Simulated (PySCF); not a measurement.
C₄H₃F₂O₂ (doublet state).
Structure used (GFN2-xTB), in Å, numbered top down from 1:
```
atom  x, y, z in Å
O1     2.3222    0.3701   -0.3857
C2     1.0368    0.1879   -0.1160
C3     0.1760    0.8769    0.7284
F4     0.5315    1.9221    1.4733
C5    -1.0707    0.2871    0.6828
C6    -0.9709   -0.7957   -0.3281
F7    -1.7137   -0.5085   -1.4720
O8     0.3777   -0.8566   -0.7068
H9     2.6055   -0.2683   -1.0547
H10   -1.9697    0.5808    1.1761
H11   -1.3195   -1.7931   -0.0233
```

The hyperfine couplings belong to this conformer and change with its torsions.

The species is `OC1=C(F)[CH][C@@H](F)O1` [radical].

Computed with UKS B3LYP, pcH-1 on C F H O, non-relativistic, mean-field spin-orbit, GIAO in PySCF 2.14.0. One conformer (not necessarily the lowest) at the GFN2-xTB geometry, without solvent, vibrations or thermal averaging. A GFN2-xTB geometry isn't a minimum of the functional, and hyperfine couplings can be far from their values at a DFT geometry. The SCF solution wasn't tested for stability.

The Mulliken spin populations are largest on C5 (+0.55), C2 (+0.45), C3 (-0.12) and O1 (+0.08). The positive populations add up to 1.15 and the negative ones to -0.15, together 2S = 1. The angles at C5 add up to 359.7°, so it is planar.

Question: Find Q in a(H) = Q·ρ(C) for the protons on the planar carbons that carry spin.

Answer: 
```tsv
H	C	ρ(C)	a(H) (G)	a/ρ (G)
H10	C5	+0.545	-13.56	-24.9
```

One proton gives one ratio, Q = -24.9 G, and no test of linearity. In every row coupling and population have opposite signs.

Couplings in gauss use g_iso = 2.0027.

Run time: the PySCF run behind this (11 atoms in its input) took 29 s of wall time on one thread of Intel Xeon 6975P-C, with a peak memory of 0.89 GiB. The host was shared with other jobs, which can slow a run.
